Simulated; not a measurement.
`CC(C)(F)S` + `CS[SiH](O)F` → `CO[SiH](F)SC` + `CC(F)S`  (substitution at a C–C bond)

Program: an electronic-structure code. Geometries: PBE0-D4/def2-TZVP. ΔE: electronic, gas phase. CCSD(T)/CBS adds triple-zeta CCSD(T) − MP2 to the extrapolated MP2 energy (def2 sets, frozen cores). DFT in def2-TZVPP. B3LYP here is the variant with VWN-RPA as its local correlation; programs differ in this. One conformer a species, not always the lowest.

`CC(C)(F)S`:

Cartesian coordinates in Å:
```
C 0.119 -1.046 -0.818
C 0.474 0.046 0.161
C -0.667 0.442 1.064
F 1.507 -0.420 0.961
S 1.220 1.504 -0.680
H -0.664 -0.709 -1.499
H -0.246 -1.921 -0.273
H 0.994 -1.327 -1.402
H -1.492 0.855 0.481
H -0.337 1.193 1.782
H -1.029 -0.438 1.604
H 0.120 1.822 -1.380
```

`CS[SiH](O)F`:

Z-matrix (Å, degrees):
```
C
S 1 1.820
H 1 1.088 2 110.8
H 1 1.089 2 106.4 3 -118.8
H 1 1.090 2 111.1 3 122.9
Si 2 2.111 1 99.7 3 -59.5
F 6 1.598 2 107.9 1 45.4
O 6 1.625 2 109.0 1 167.0
H 6 1.473 2 115.0 1 -72.7
H 8 0.959 6 118.4 2 -46.2
```

`CO[SiH](F)SC`:

Z-matrix (Å, degrees):
```
C
O 1 1.414
H 1 1.093 2 110.4
H 1 1.094 2 111.6 3 121.3
H 1 1.090 2 108.0 3 -119.0
Si 2 1.617 1 127.4 3 -79.3
S 6 2.113 2 109.4 1 -54.4
F 6 1.600 2 111.6 1 64.8
H 6 1.474 2 107.4 1 -179.1
C 7 1.820 6 99.1 2 168.7
H 10 1.089 7 106.5 6 179.6
H 10 1.088 7 110.8 6 -61.6
H 10 1.090 7 111.2 6 61.3
```

`CC(F)S`:

Cartesian coordinates in Å:
```
C 0.200 -0.524 -0.747
C -0.564 0.070 0.407
F -0.536 -0.824 1.463
S 0.018 1.693 0.922
H 0.142 0.129 -1.618
H 1.249 -0.660 -0.477
H -0.220 -1.499 -1.003
H -1.616 0.227 0.151
H 1.327 1.389 0.903
```

| level | ΔE (kcal/mol) | difference from CCSD(T)/CBS |
| --- | --- | --- |
| PBE-D4 | 13.9 | -2.0 |
| r2SCAN-D4 | 15.0 | -0.9 |
| PBE0-D4 | 14.4 | -1.5 |
| B3LYP-D4 | 12.9 | -3.0 |
| ωB97M-V | 14.9 | -1.0 |
| B2PLYP | 13.8 | -2.1 |
| PBE | 13.5 | -2.4 |
| r2SCAN | 14.9 | -1.0 |
| HF/def2-TZVPP | 11.8 | -4.1 |
| MP2/def2-TZVPP | 16.6 | 0.7 |
| CCSD/def2-TZVPP | 14.9 | -1.0 |
| HF/def2-QZVPP | 11.7 | -4.2 |
| SCS-MP2/def2-QZVPP | 15.4 | -0.5 |
| HF/CBS(def2) | 11.7 | -4.2 |
| MP2/CBS(def2) | 17.2 | 1.3 |
| CCSD/CBS(def2) | 15.5 | -0.4 |
| CCSD(T)/CBS | 15.9 | 0 |

Largest T1 diagnostic among the species: 0.011.

In def2-TZVPP, CCSD(T) changes the Hartree–Fock value by +3.4 kcal/mol (the triples alone add +0.4 kcal/mol) and MP2 changes it by +4.8 kcal/mol.

CCSD(T)/CBS has its own doubt, a few kJ/mol and more with outer-core shells, so smaller differences from it don't rank the levels.

Wall-clock times of runs on species here (9 to 13 atoms): PBE0-D4/def2-TZVPP single point (4 runs), 2.9 to 7 s each on 2 to 4 threads, plus one NVIDIA H100 GPU for one of the runs; B3LYP-D4/def2-TZVPP single point (4 runs), 4.4 to 9 s each on 2 to 4 threads, plus one NVIDIA H100 GPU for one of the runs; wB97M-V/def2-TZVPP single point (4 runs), 5.5 to 20 s each on 2 to 4 threads, plus one NVIDIA H100 GPU for one of the runs; B97M-V/def2-TZVPP single point, 17 s on 2 threads; PBE0-D4/def2-TZVP relaxation (4 runs), 22 to 48 s each on 2 to 4 threads, plus one NVIDIA H100 GPU for one of the runs; PBE0-D4/def2-TZVP vibrational analysis, 4.3 min on 2 threads. They ran on various AMD EPYC, Arm Neoverse and Intel Xeon processors. The hosts and some GPUs were shared with other jobs. The program was a development build.
